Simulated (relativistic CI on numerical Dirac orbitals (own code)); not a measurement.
## Sensitivity of the levels of Am³⁵⁺ to α

Method of calculation: Dirac-Coulomb-Breit CI, separate exchange-only KLI orbitals for each configuration, derivatives by finite differences, unscaled Slater integrals, QED left out (own radial code, finite nucleus).

Configurations in the expansion (outside the closed core [Kr] 4d10): 4f¹⁴, 4f¹³5s, 4f¹²5s², 4f¹³5p, 4f¹²5s5p, 4f¹³5d, 4f¹²5p², 4f¹²5s5d. Levels of other configurations are missing.

With x = (α/α₀)² − 1 an excitation energy changes as ω = ω₀ + qx; K = 2q/ω₀ is the relative enhancement. Terms are leading LS components, so labels can repeat.

Lowest level 4f¹⁴ ¹S0.

| Level | ω₀ (cm⁻¹) | q (cm⁻¹) | K |
| --- | --- | --- | --- |
| 4f¹³5s ³F°4 | 1559946 | -1.677e+06 | -2.15 |
| 4f¹³5s ¹F°3 | 1567655 | -1.673e+06 | -2.13 |
| 4f¹³5s ³F°2 | 1672893 | -1.572e+06 | -1.88 |
| 4f¹³5s ³F°3 | 1678973 | -1.57e+06 | -1.87 |
| 4f¹³5p ³D3 | 2175072 | -1.522e+06 | -1.4 |
| 4f¹³5p ³G4 | 2179380 | -1.522e+06 | -1.4 |
| 4f¹³5p ³G3 | 2287764 | -1.419e+06 | -1.24 |
| 4f¹³5p ³F2 | 2299121 | -1.414e+06 | -1.23 |
| 4f¹³5p ³G5 | 2924275 | -439500 | -0.301 |
| 4f¹³5p ¹D2 | 2928819 | -437200 | -0.299 |
| 4f¹³5p ¹F3 | 2939849 | -439400 | -0.299 |
| 4f¹³5p ³F4 | 2951452 | -438100 | -0.297 |
| 4f¹³5p ³D1 | 3025936 | -335200 | -0.222 |
| 4f¹³5p ³G4 | 3042944 | -335000 | -0.22 |
| 4f¹³5p ³F2 | 3053133 | -335800 | -0.22 |
| 4f¹³5p ³F3 | 3062251 | -334400 | -0.218 |
| 4f¹²5s² ³H6 | 3194909 | -3.38e+06 | -2.12 |
| 4f¹²5s² ³F4 | 3209479 | -3.382e+06 | -2.11 |
| 4f¹²5s² ¹D2 | 3257552 | -3.377e+06 | -2.07 |
| 4f¹²5s² ³H5 | 3302618 | -3.277e+06 | -1.98 |
| 4f¹²5s² ³F4 | 3319319 | -3.276e+06 | -1.97 |
| 4f¹²5s² ³F3 | 3323633 | -3.276e+06 | -1.97 |
| 4f¹²5s² ³P0 | 3335649 | -3.368e+06 | -2.02 |

At this charge energies of transitions that change n are usually good to better than 1 %, and those within a shell (Δn = 0) to a few per cent.
